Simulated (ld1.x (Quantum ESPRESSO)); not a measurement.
What one change does to a pseudopotential (Pu (Z = 94), TM semilocal)

plutonium (Pu), norm-conserving Troullier–Martins (semilocal form), made with ld1.x (Quantum ESPRESSO) 7.5 (PBE, scalar-relativistic). Core [Rn], reference 5f6 6d0 7s2 7p0. Waves: 7s (bound): rc 3.45 bohr; 6d (bound, empty): rc 2.60 bohr; 5f (bound): rc 1.55 bohr; 7p (bound, empty): rc 3.75 bohr. Local part: the p channel. Core correction: Bessel-smoothed model core inside 1.30 bohr.

All-electron outer shells of the reference configuration (PBE, scalar-relativistic, ld1.x):

```tsv
shell	level (eV)	outermost node (bohr)	outermost maximum (bohr)
6s	-49.01	0.75	1.29
6p	-22.38	0.85	1.56
7s	-3.85	1.69	3.47
5f	-1.97	0.42	0.99
6d	-1.32	1.03	2.48
7p	-0.96	2.19	5.18
```

Change: all radii but the core radius scaled by about 1.37 (s 4.72, p 5.14, d 3.56, f 2.12 bohr).

Cutoffs: the cutoffs (Ry, on a coarse ladder) from which the occupation-weighted sum of valence levels, in a spherical-Bessel basis at the reference potential, stays within 10 and 1 mRy of its value at 400 Ry; they do not see the model core or the augmentation charge, which bear on the density cutoff. Errors are all-electron minus pseudo energies relative to the spin-unpolarised reference configuration.

Task: How do hardness, ghosts and transferability respond?

Result: The potential gets softer (110 Ry and 140 Ry → 80 Ry and 90 Ry); of the 7 tests that both files solve, the error grows in 4 and shrinks in 2 by more than 15 % and 0.3 meV (median size 33.8 → 103.2 meV); neither file shows a bound ghost. A larger radius leaves more room for a smooth pseudo-wave, so fewer plane waves are needed. A semilocal file is local in each channel, so a ghost entry of none says nothing of the separable form that plane-wave codes build from it.

```csv
quantity,base,changed
"cutoff, loose",110 Ry,80 Ry
"cutoff, tight",140 Ry,90 Ry
loose cutoff by channel (10 mRy a level),"s 6 Ry, f 100 Ry","s 6 Ry, f 70 Ry"
bound ghosts,none,none
"error for 5f6 6d0 7s1 7p0, meV [ΔE 6.33 eV]",-16,-15
"error for 5f6 6d0 7s0 7p0, meV [ΔE 18.05 eV]",-90,-152
"error for 5f5 6d0 7s0 7p0, meV [ΔE 39.71 eV]",-772,-1149
"error for 5f6 6d0 7s1 7p1, meV [ΔE 3.00 eV]",-11,-22
"error for 5f6 6d1 7s1 7p0, meV [ΔE 2.56 eV]",-9.9,+1.5
"error for 5f6 6d0 7s0 7p1, meV [ΔE 10.23 eV]",-34,-103
"error for 5f5 6d0 7s2 7p0, meV [ΔE 7.16 eV]",-443,-146
```

Timing: of two timed runs behind this, the shorter took 2.8 s of wall time and the longer 2.9 s, on one thread (processor not recorded).
